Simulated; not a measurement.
Ag(CO)(vinyl) (C3H3AgO), relaxed as a triplet with UKS r2SCAN-D4/def2-SVP, starting from the r2SCAN-D4/def2-SVP geometry of the neutral singlet. Force threshold 0.02 eV/Å.

In the def2 sets Ag takes a core potential; there is no spin–orbit coupling. At r2SCAN-D4/def2-SVP a singlet of charge 0 lies 2.03 eV below the triplet, each at its own geometry.

Start:

Cartesian coordinates in Å:
```
Ag -0.701 0.925 -0.047
C -2.419 1.966 -0.011
O -3.401 2.534 0.007
C 1.035 -0.157 -0.088
C 1.134 -1.489 0.085
H 1.988 0.368 -0.265
H 0.263 -2.131 0.269
H 2.100 -2.015 0.051
```

```
         step  energy (eV)  largest force component (eV/Å)  SCF passes
            1   -9195.7882                           3.278         143
            2   -9195.9672                           1.053         120
            3   -9196.0189                           0.437          65
            4   -9196.0849                           1.235          64
            5   -9196.2344                           2.154          58
            6   -9196.4387                           1.734          49
            7   -9196.6295                           1.289          47
            8   -9196.7727                           0.902          47
            9   -9196.8276                           2.252          45
           10   -9196.8750                           0.672          45
           11   -9196.8845                           0.311          40
           12   -9196.8945                           0.770          46
13 (rejected)   -9196.6652                           5.208          47
           14   -9196.9017                           0.112          39
           15   -9196.9073                           0.139          40
           16   -9196.9087                           0.038          41
           17   -9196.9099                           0.087          41
           18   -9196.9109                           0.143          41
           19   -9196.9119                           0.214          41
           20   -9196.9127                           0.313          42
           21   -9196.9138                           0.387          41
           22   -9196.9151                           0.434          42
           23   -9196.9172                           0.516          40
           24   -9196.9199                           0.430          42
           25   -9196.9237                           0.236          42
           26   -9196.9250                           0.099          43
           27   -9196.9254                           0.064          42
28 (rejected)   -9196.9253                           0.031          43
           29   -9196.9255                           0.015          44
```

Force components are those of the run's own axes.

End:

```xyz
8

Ag   -0.5276    0.6791   -0.0121
C    -2.2948    1.5553   -0.2144
O    -3.2249    2.2229   -0.3054
C     1.4020    0.0075    0.2309
C     0.8644   -1.2677    0.0221
H     2.3846    0.4592    0.3960
H     0.5556   -1.9175    0.8567
H     0.8407   -1.7389   -0.9737
```

Bonds formed: Ag1–C5 (atoms count from 1).

No frequencies were taken in this run, so the end may be a saddle point.

It took 1.7 min on 4 threads of Arm Neoverse V2 on a shared host.
